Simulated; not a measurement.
Results of a calculation; reference values are marked as such.
Ti3+, 19 electrons, occupied as [Ne] 3s2 3p5.5 3d1 4s0.5 (fractional occupations, a model configuration). Level of theory: scalar-relativistic Kohn-Sham, r2SCAN, spin-polarised, spherical densities, finite nucleus; open shells are filled with parallel spins first; meta-GGA in the generalised Kohn-Sham scheme; Fermi nuclear charge, rms radius 3.5921 fm (a radial shooting solver on a logarithmic mesh with Libxc functionals).

Local quantities along the radius. ELF = 1/(1 + alpha^2) is the electron localisation function; alpha = (tau - tau_W)/tau_unif compares the Pauli kinetic energy density with that of the uniform gas (summed over spins). tau is taken from the large components.

| r (bohr) | ELF | alpha |
|---|---|---|
| 0.003864 | 1.000 | 0.01496 |
| 0.005031 | 1.000 | 0.01582 |
| 0.006551 | 1.000 | 0.01716 |
| 0.008462 | 1.000 | 0.01913 |
| 0.01102 | 1.000 | 0.02222 |
| 0.01435 | 0.999 | 0.02712 |
| 0.01868 | 0.999 | 0.03524 |
| 0.02433 | 0.998 | 0.04966 |
| 0.03168 | 0.994 | 0.07752 |
| 0.04125 | 0.982 | 0.1373 |
| 0.05371 | 0.928 | 0.2794 |
| 0.06994 | 0.715 | 0.6310 |
| 0.09034 | 0.375 | 1.292 |
| 0.1176 | 0.266 | 1.661 |
| 0.1532 | 0.463 | 1.077 |
| 0.1995 | 0.746 | 0.5830 |
| 0.2597 | 0.847 | 0.4257 |
| 0.3382 | 0.769 | 0.5474 |
| 0.4404 | 0.283 | 1.593 |
| 0.5734 | 0.140 | 2.478 |
| 0.7467 | 0.630 | 0.7658 |
| 0.9645 | 0.841 | 0.4355 |
| 1.256 | 0.769 | 0.5476 |
| 1.635 | 0.395 | 1.238 |
| 2.129 | 0.112 | 2.812 |
| 2.773 | 0.236 | 1.798 |
| 3.611 | 0.603 | 0.8116 |
| 4.701 | 0.641 | 0.7477 |
| 6.122 | 0.282 | 1.596 |

On this mesh the ELF has minima near r = 0.12, 0.50, 2.1 bohr, which separate the shells, and maxima near 0.26 (0.85), 0.96 (0.84), 4.1 (0.66).

Self-consistent cycle (total energy in hartree, residual of the potential): 1: -849.407283, 4e+00; 2: -850.576550, 2e+00; 3: -851.174322, 3e-01; 4: -851.178193, 6e-02; 5: -851.179391, 3e-03; 6: -851.179390, 1e-03; 7: -851.179392, 3e-04; 8: -851.179393, 1e-04; 9: -851.179393, 6e-05; 10: -851.179393, 6e-05; 11: -851.179393, 4e-06; 12: -851.179393, 3e-06; 13: -851.179393, 4e-06; 14: -851.179393, 8e-07.

Run time: the calculation behind this took 0.21 s of wall time on one thread (processor not recorded).
